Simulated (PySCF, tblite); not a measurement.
Isomers of C7H9OPS, one GFN2-xTB conformer each. Single-point energies are computed at PBE0/pcSseg-1 (PySCF, gas phase, no added dispersion term), electronic only.

Question: Rank them by PBE0/pcSseg-1 energy, lowest first (kcal/mol).
A. `[CH2:1]=[CH:2][CH2:3][P@@H:4](=[O:5])[c:6]1[cH:7][cH:8][cH:9][s:10]1` with C1–C2–C3–P4 105°, C2–C3–P4–O5 59°, C3–P4–C6–C7 -129°
B. `[CH3:1][O:2][c:3]1[s:4][cH:5][p:6][c:7]1[CH:8]1[CH2:9][CH2:10]1` with C1–O2–C3–S4 1°, P6–C7–C8–C9 34°
C. `[CH3:1][S:2][c:3]1[o:4][cH:5][p:6][c:7]1[CH:8]1[CH2:9][CH2:10]1` with C1–S2–C3–O4 -1°, P6–C7–C8–C9 35°

Answer: A (0.0), C (23.0), B (23.9).

As drawn, the lowest has a P=O bond and a C=C bond outside aromatic rings, which the highest lacks; the highest has a three-membered ring, which the lowest lacks. Neighbours under 2.5 kcal/mol apart (CSc1ocpc1C1CC1 and COc1scpc1C1CC1) can change places with a better method, another conformer or zero-point energy. GFN2-xTB itself gives, in the same order: 0.0, 25.8, 30.0. Both levels put the same isomer lowest; measured from each level's own lowest isomer, the values differ by up to 6.1 kcal/mol (COc1scpc1C1CC1: 30.0 against 23.9).

Question: Which frontier levels, dipoles and rotational constants go with these structures?

Answer: 
| SMILES | HOMO (eV, PBE0/pcSseg-1) | LUMO (eV) | dipole (D) | A, B, C (MHz) |
| --- | --- | --- | --- | --- |
| C=CC[P@@H](=O)c1cccs1 | -7.30 | -1.24 | 3.59 | 2226, 579.2, 481.7 |
| CSc1ocpc1C1CC1 | -5.88 | -0.85 | 1.65 | 1516, 787.6, 542.1 |
| COc1scpc1C1CC1 | -6.15 | -1.12 | 2.52 | 1467, 863.5, 569.7 |

Question: What happens when harmonic zero-point energies from GFN2-xTB frequencies are added?

Answer: 
```csv
SMILES,ZPE (kcal/mol),electronic (kcal/mol),with ZPE (kcal/mol)
C=CC[P@@H](=O)c1cccs1,86.8,0.0,0.0
CSc1ocpc1C1CC1,89.2,23.0,25.4
COc1scpc1C1CC1,89.2,23.9,26.4
```

The zero-point energies span 2.4 kcal/mol. The order is unchanged.

Wall times with 19 atoms in the input, where recorded: PBE0/pcSseg-1 NMR shielding in PySCF (3 runs), 40 s to 2.3 min each. They ran on one thread of Arm Neoverse V1 or Arm Neoverse V2 (where recorded). Some hosts were shared, so the times are rough.
